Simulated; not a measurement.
A set of 12 reactions (hydrogenolysis), with CCSD(T)/CBS values in kJ/mol:

```tsv
reaction	ΔE
`N=C1[SiH2]C1Cl` + H₂ → `N=C1C[SiH2]1` + HCl	-91.4
`N=[C](O)[AlH][F]` + H₂ → `N=[CH][AlH][F]` + H₂O	-30.7
`F[SiH](F)[SiH3]` + H₂ → `F[SiH2][SiH3]` + H–F	126.7
`C=C[SiH](F)Br` + H₂ → `C=C[SiH2]Br` + H–F	121.0
`C[SiH2]C[AsH2]` + H₂ → `[SiH3]C[AsH2]` + CH₄	-27.4
`B/C=C(/B)CF` + H₂ → `B/C=C/B` + `CF`	-19.6
`O[SiH2]I` + H₂ → `[SiH3]I` + H₂O	74.1
`B[Se][CH2][AlH][SH]` + H₂ → `B[Se]C` + `[AlH2][SH]`	1.8
`[SiH3][C@@H]1N[Si@H]1Cl` + H₂ → `Cl[SiH]1CN1` + SiH₄	-15.9
`[SH][GeH2][C]1=NC1` + H₂ → `C1=NC1` + `[SH][GeH3]`	-9.4
`C[C](=N)[GeH2][OH]` + H₂ → `[OH][GeH3]` + `CC=N`	-24.3
`[OH][GeH2][C]#C[SiH](O)F` + H₂ → `C#[C][GeH2][OH]` + `O[SiH2]F`	28.9
```

Computed with an electronic-structure code on PBE0-D4/def2-TZVP structures; ΔE is electronic, products minus reactants. CBS: MP2 limit from def2 TZ/QZ plus the TZ coupled-cluster correction, frozen cores. This one scheme is used for every species. Double bonds are as drawn, so ΔE can hold a change between cis and trans. Functionals use def2-TZVPP. B3LYP here is the variant with VWN-RPA as its local correlation; programs differ in this. Elements past krypton have def2 core potentials. For As, Br, Ge, I, Se outer-core shells are correlated without core-valence functions, which leaves a few kJ/mol of doubt a bond. Scalar relativity is left out up to krypton. Each species was taken in one conformer, which may not be the lowest. Close contacts that the SMILES don't draw, and that count in the energies: F···B 1.81 Å in `B/C=C(/B)CF`.

Problem. Give the mean, mean absolute and largest difference (level minus CCSD(T)/CBS, kJ/mol) for: PBE0-D4, B3LYP-D4, B2PLYP, r2SCAN, PBE0, HF/def2-TZVPP, MP2/def2-TZVPP, SCS-MP2/def2-TZVPP, CCSD/def2-TZVPP, CCSD(T)/def2-TZVPP, SCS-MP2/def2-QZVPP, HF/CBS(def2), MP2/CBS(def2), CCSD/CBS(def2). (An estimate is asked.)

Solution. The calculation gave: 
| level | mean | mean absolute | largest |
| --- | --- | --- | --- |
| PBE0-D4 | -0.4 | 4.6 | 13.4 |
| B3LYP-D4 | 0.9 | 4.4 | 13.5 |
| B2PLYP | -3.4 | 6.5 | -16.4 |
| r2SCAN | 4.9 | 6.6 | 20.7 |
| PBE0 | -5.6 | 7.8 | -11.8 |
| HF/def2-TZVPP | -23.0 | 23.0 | -51.9 |
| MP2/def2-TZVPP | 4.9 | 4.9 | 9.5 |
| SCS-MP2/def2-TZVPP | -0.9 | 3.2 | -8.0 |
| CCSD/def2-TZVPP | -6.7 | 6.7 | -13.2 |
| CCSD(T)/def2-TZVPP | -1.4 | 2.1 | -4.2 |
| SCS-MP2/def2-QZVPP | -0.3 | 2.9 | -6.7 |
| HF/CBS(def2) | -23.0 | 23.6 | -51.8 |
| MP2/CBS(def2) | 6.3 | 6.3 | 9.7 |
| CCSD/CBS(def2) | -5.3 | 5.3 | -9.3 |

The largest T1 diagnostic in the set is 0.015, for `N=[C](O)[AlH][F]` (customary mark 0.02).

CCSD(T)/CBS is a level of theory with its own doubt, and the functionals carry their triple-zeta basis error, so these figures describe this set and don't rank the functionals.

Wall times of runs on species here (2 to 13 atoms): PBE0-D4/def2-TZVPP single point (35 runs), 0.05 to 14 s each on 2 to 4 threads, plus one NVIDIA H100 GPU for one of the runs; CCSD(T)/def2-QZVPP single point (10 runs), 0.15 to 59 s each on 2 to 4 threads, plus one NVIDIA H100 GPU for one of the runs; MP2/def2-QZVPP single point (25 runs), 6 to 45 s each on 2 to 4 threads, plus one NVIDIA H100 GPU for 2 of the runs; PBE0-D4/def2-TZVP vibrational analysis (28 runs), 0.15 s to 3.5 min each on 2 to 4 threads, plus one NVIDIA H100 GPU for one of the runs. They ran on various AMD EPYC, Arm Neoverse and Intel Xeon processors (where recorded). Some hosts and some GPUs were shared, so the times are rough. The program was a development build.
